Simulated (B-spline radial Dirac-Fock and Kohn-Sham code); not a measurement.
# Elastic scattering of 81.1 eV electrons by the free thorium atom

These are calculated numbers from a B-spline atomic structure program; the model is relativistic (Dirac) partial waves in the static field of the Dirac-Fock atom with Furness-McCarthy exchange, without polarisation or absorption potentials. Below a few hundred eV the neglected polarisation potential matters, most of all at small angles.

| θ (°) | dσ/dΩ (Å²/sr) | Sherman function |
| --- | --- | --- |
| 5 | 48.9 | 0.003 |
| 10 | 28.9 | 0.006 |
| 15 | 12.6 | 0.008 |
| 20 | 4.06 | 0.003 |
| 25 | 0.914 | -0.058 |
| 30 | 0.222 | -0.329 |
| 35 | 0.381 | -0.127 |
| 40 | 0.676 | 0.001 |
| 45 | 0.819 | 0.065 |
| 50 | 0.749 | 0.123 |
| 55 | 0.534 | 0.202 |
| 60 | 0.294 | 0.337 |
| 65 | 0.135 | 0.522 |
| 70 | 0.106 | 0.279 |
| 75 | 0.190 | -0.074 |
| 80 | 0.322 | -0.164 |
| 85 | 0.429 | -0.187 |
| 90 | 0.465 | -0.202 |
| 95 | 0.430 | -0.218 |
| 100 | 0.362 | -0.222 |
| 105 | 0.317 | -0.181 |
| 110 | 0.334 | -0.088 |
| 115 | 0.410 | -0.002 |
| 120 | 0.503 | 0.047 |
| 125 | 0.552 | 0.073 |
| 130 | 0.506 | 0.093 |
| 135 | 0.362 | 0.119 |
| 140 | 0.175 | 0.172 |
| 145 | 0.0442 | 0.246 |
| 150 | 0.0782 | -0.130 |
| 155 | 0.349 | -0.082 |
| 160 | 0.856 | -0.047 |
| 165 | 1.51 | -0.028 |
| 170 | 2.17 | -0.016 |
| 175 | 2.65 | -0.008 |

The total elastic cross section is 13.1 Å², the first transport cross section 5.70 Å² and the second, weighted with (3/2) sin²θ, 5.24 Å². The mean deflection is ⟨1 − cos θ⟩ = 0.435, and 22 % of the collisions scatter beyond 90°.

On this grid of angles the cross section has minima near 30°, 70°, 105°, 145°, from interference among the few low partial waves with large phase shifts.
